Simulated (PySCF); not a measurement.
Atomic charges against the basis set

Species: C₃H₄B₂Cl₂.
Structure used (PBE0-D3(BJ)/def2-SVP), in Å, numbered top down from 1:
```
atom  x, y, z in Å
B1    -1.5145   -0.7930    0.7750
C2    -0.9744    0.1708   -0.2922
C3    -0.1989    1.4151    0.0602
C4     0.5762    0.4210   -0.2362
B5     1.9226   -0.2430   -0.4833
Cl6    1.9900   -1.8583   -1.1455
Cl7    3.4040    0.6041   -0.0993
H8    -2.3796   -1.5970    0.5130
H9    -1.0313   -0.7720    1.8854
H10   -1.4202    0.1614   -1.2991
H11   -0.3337    2.4657    0.3076
```

PBE0 throughout (PySCF), one geometry, spherical d and f functions. Isolated species at its PBE0-D3(BJ)/def2-SVP geometry (one conformer only). Atoms taken as equivalent share a column and are averaged. The first 7 of 9 kinds of atom are listed.

Mulliken charges (e):

```json
{"basis": "STO-3G", "functions": "47", "B1": "+0.160", "C2": "-0.178", "C3": "-0.047", "C4": "-0.086", "B5": "+0.313", "Cl6/Cl7": "-0.141", "H8/H9": "-0.046"}
{"basis": "6-31G", "functions": "79", "B1": "+0.209", "C2": "-0.392", "C3": "-0.109", "C4": "+0.009", "B5": "-0.084", "Cl6/Cl7": "+0.012", "H8/H9": "-0.033"}
{"basis": "pcSseg-0", "functions": "79", "B1": "+0.296", "C2": "-0.663", "C3": "-0.105", "C4": "-0.356", "B5": "+0.576", "Cl6/Cl7": "-0.170", "H8/H9": "+0.018"}
{"basis": "6-31G*", "functions": "114", "B1": "+0.085", "C2": "-0.315", "C3": "-0.147", "C4": "+0.079", "B5": "+0.049", "Cl6/Cl7": "-0.064", "H8/H9": "-0.010"}
{"basis": "cc-pVDZ", "functions": "126", "B1": "+0.039", "C2": "-0.039", "C3": "-0.037", "C4": "+0.044", "B5": "+0.099", "Cl6/Cl7": "-0.071", "H8/H9": "-0.025"}
{"basis": "def2-SVP", "functions": "126", "B1": "+0.067", "C2": "-0.111", "C3": "-0.011", "C4": "+0.021", "B5": "+0.045", "Cl6/Cl7": "-0.052", "H8/H9": "-0.025"}
{"basis": "aug-cc-pVDZ", "functions": "205", "B1": "-1.222", "C2": "+0.408", "C3": "+0.741", "C4": "+0.137", "B5": "+0.080", "Cl6/Cl7": "-0.215", "H8/H9": "+0.605"}
{"basis": "6-311+G(2d,p)", "functions": "229", "B1": "-0.023", "C2": "-0.004", "C3": "-0.772", "C4": "+0.263", "B5": "+0.552", "Cl6/Cl7": "-0.137", "H8/H9": "-0.005"}
{"basis": "def2-TZVP", "functions": "253", "B1": "-0.033", "C2": "-0.178", "C3": "-0.091", "C4": "+0.033", "B5": "+0.149", "Cl6/Cl7": "-0.099", "H8/H9": "+0.013"}
{"basis": "cc-pVTZ", "functions": "274", "B1": "-0.053", "C2": "-0.100", "C3": "-0.087", "C4": "-0.019", "B5": "+0.112", "Cl6/Cl7": "-0.068", "H8/H9": "+0.010"}
{"basis": "IGLO-III", "functions": "303", "B1": "+0.191", "C2": "-0.244", "C3": "-0.029", "C4": "-0.040", "B5": "+0.159", "Cl6/Cl7": "-0.086", "H8/H9": "-0.055"}
{"basis": "pcSseg-2", "functions": "322", "B1": "+0.286", "C2": "-0.285", "C3": "+0.037", "C4": "-0.138", "B5": "+0.356", "Cl6/Cl7": "-0.130", "H8/H9": "-0.071"}
```

IAO charges (e):

```csv
basis,functions,B1,C2,C3,C4,B5,Cl6/Cl7,H8/H9
STO-3G,47,+0.072,-0.260,-0.035,-0.107,+0.042,-0.003,+0.001
6-31G,79,+0.026,-0.265,-0.049,-0.103,+0.095,-0.031,+0.011
pcSseg-0,79,+0.022,-0.270,-0.040,-0.105,+0.099,-0.031,+0.012
6-31G*,114,+0.039,-0.258,-0.042,-0.109,+0.128,-0.042,+0.003
cc-pVDZ,126,+0.020,-0.257,-0.046,-0.103,+0.132,-0.041,+0.008
def2-SVP,126,+0.026,-0.253,-0.043,-0.102,+0.124,-0.036,+0.004
aug-cc-pVDZ,205,+0.021,-0.263,-0.049,-0.104,+0.136,-0.044,+0.009
"6-311+G(2d,p)",229,+0.024,-0.266,-0.048,-0.104,+0.130,-0.041,+0.008
def2-TZVP,253,+0.023,-0.266,-0.049,-0.104,+0.134,-0.041,+0.008
cc-pVTZ,274,+0.022,-0.266,-0.048,-0.104,+0.137,-0.043,+0.008
IGLO-III,303,+0.023,-0.267,-0.050,-0.104,+0.128,-0.038,+0.008
pcSseg-2,322,+0.025,-0.267,-0.048,-0.105,+0.133,-0.042,+0.008
```

Some averages cover members that differ in this geometry, most widely: H8/H9, Mulliken in aug-cc-pVDZ +0.572 to +0.637; Cl6/Cl7, Mulliken in 6-311+G(2d,p) -0.155 to -0.118 e.

Q: Which scheme is steadiest as the basis changes?

A: Largest range over the bases for any column: IAO 0.10 e, Mulliken 1.52 e. IAO charges move least and Mulliken charges most, counted in e. Without the minimal STO-3G basis the ranges are IAO 0.04, Mulliken 1.52 e.

Q: How much do the charges still move between the two largest bases, IGLO-III and pcSseg-2?

A: At most, over all atoms: Mulliken 0.197 e, IAO 0.005 e.

Q: What do the same runs give for the total energy, the frontier levels and the dipole moment?

A: 
```tsv
basis	energy (Eh)	HOMO (eV)	LUMO (eV)	μ (D)
STO-3G	-1074.2900	-6.41	-0.63	2.28
6-31G	-1086.1695	-7.82	-2.63	2.51
pcSseg-0	-1084.8669	-8.18	-2.86	2.45
6-31G*	-1086.2518	-7.65	-2.50	2.23
cc-pVDZ	-1086.3135	-7.69	-2.52	2.03
def2-SVP	-1085.8880	-7.73	-2.51	1.95
aug-cc-pVDZ	-1086.3233	-7.78	-2.68	2.06
6-311+G(2d,p)	-1086.3592	-7.78	-2.69	2.02
def2-TZVP	-1086.3744	-7.77	-2.64	2.01
cc-pVTZ	-1086.3847	-7.76	-2.62	2.02
IGLO-III	-1086.3696	-7.76	-2.64	1.96
pcSseg-2	-1086.3924	-7.80	-2.69	2.07
```

The dipole is fixed by the density alone, so its range of 0.56 D shows that the density itself changes with the basis, not only its division among atoms.

Time and hardware: 12 timed runs behind this (inputs of 11 atoms) took 3.8 to 55 s of wall time each (median 18 s), on one thread of Arm Neoverse V1. Of these: PBE0/STO-3G NMR shielding, 3.8 s; PBE0/6-31G NMR shielding, 7.5 s; PBE0/def2-SVP NMR shielding, 11 s; PBE0/6-311+G(2d,p) NMR shielding, 27 s; PBE0/cc-pVTZ NMR shielding, 38 s; PBE0/pcSseg-2 NMR shielding, 55 s. This isn't a like-for-like benchmark. The hosts were shared, so the times are rough.
